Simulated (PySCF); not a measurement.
An unknown is described by computed data only.

Formula: C7H12BN.

| Item | Value |
| --- | --- |
| Dipole | 6.26 D [PBE0/def2-SVPD] |
| Rotational structure | rotational constants A, B, C: 2.279, 1.748, 1.010 GHz [PBE0-D3(BJ)/def2-SVP] |
| NMR, other nuclei | isotropic shieldings of nuclei other than C and H, by class: 116 (1 B), -30 (1 N) ppm [GIAO CAM-B3LYP/pcSseg-1] |
| 13C NMR | chemical shifts (computed TMS as zero) by class: 168.9 (1 C), 158.0 (1 C), 149.4 (1 C), 141.4 (1 C), 128.3 (1 C), 22.0 (1 C), 19.9 (1 C) ppm [GIAO CAM-B3LYP/pcSseg-1] |
| 1H NMR | chemical shifts (computed TMS as zero) by class: 9.01 (1 H), 7.64 (1 H), 7.04 (1 H), 2.86 (3 H), 2.78 (3 H), 2.41 (3 H) ppm [GIAO CAM-B3LYP/pcSseg-1] |
| UV, first state | lowest singlet excitation: 4.76 eV (261 nm, f = 0.001) [TDDFT PBE0/def2-SVPD] |

The electronic properties come from PySCF, for the isolated species, density fitting. Levels stand in brackets. Isolated species at its PBE0-D3(BJ)/def2-SVP geometry, gas phase. Each NMR value is the plain mean over a class of atoms that symmetry, rotation or inversion makes alike.

Problem. Give a SMILES that accounts for the data.

Solution. Numbering: `[BH3-:1][n+:2]1[cH:3][cH:4][cH:5][c:6]([CH3:7])[c:8]1[CH3:9]`. 7 carbons fall into 7 classes; from least to most shielded: substituted aromatic carbon [C8] (168.9 ppm), aromatic CH next to a ring nitrogen [C3] (158.0 ppm), aromatic CH carbon [C5] (149.4 ppm), substituted aromatic carbon [C6] (141.4 ppm), aromatic CH carbon [C4] (128.3 ppm), benzylic-type carbon [C7] (22.0 ppm), benzylic-type carbon [C9] (19.9 ppm). Hydrogen classes from least to most shielded: 1 H on an aromatic CH next to a ring nitrogen, C3 (9.01 ppm), 1 H on an aromatic CH carbon, C5 (7.64 ppm), 1 H on an aromatic CH carbon, C4 (7.04 ppm), 3 H on a benzylic-type carbon, C9 (2.86 ppm, a mean of values up to 0.8 ppm apart in this geometry), 3 H on a four-coordinate boron, B1 (2.78 ppm), 3 H on a benzylic-type carbon, C7 (2.41 ppm). The other shieldings belong to: 116 ppm, four-coordinate boron [B1]; -30 ppm, nitrogen bonded to B and 2 C [N2]. S1 is mainly HOMO−1→LUMO (weight 0.99); the largest Löwdin shares of the orbital it empties are 0.40 on the four-coordinate boron, 0.27 on a B–H hydrogen and 0.09 on each of 2 atoms of one kind (B–H hydrogen), of the orbital it fills 0.23 on an aromatic CH carbon, 0.21 on the nitrogen bonded to B and 2 C, 0.12 on a substituted aromatic carbon and 0.10 on the aromatic CH next to a ring nitrogen. The optimised geometry has point group Cs and is an asymmetric top. Structure: `[BH3-][n+]1cccc(C)c1C`. Computed isomers that give other values at the same levels: `N#CCB1CCCCC1` (rotational constant A: 3.420 GHz; this holds for the one conformer computed); `CC1CCB(C#N)CC1` (13C chemical shifts (computed TMS as zero) by class: 131.0 (1 C), 34.8 (1 C), 33.1 (2 C), 30.5 (2 C), 24.6 (1 C) ppm); `[BH3-][n+]1cccc(CC)c1` (13C chemical shifts (computed TMS as zero) by class: 158.7 (1 C), 156.0 (1 C), 150.9 (1 C), 147.7 (1 C), 132.3 (1 C), 30.1 (1 C), 20.5 (1 C) ppm). The assignments are read from this structure; whether some other isomer fits the data as well wasn't checked.

Wall-clock times with 21 atoms in the input: CAM-B3LYP/pcSseg-1 NMR shielding (3 runs), 37 to 55 s each; PBE0-D3(BJ)/def2-SVP geometry optimisation (2 runs), 2.1 to 14 min each; TDDFT PBE0/def2-SVPD, 10 min. They ran on one thread of various Arm Neoverse and Intel Xeon processors. Each time covers all that its run computed. The hosts were shared with other jobs, which can slow a run.
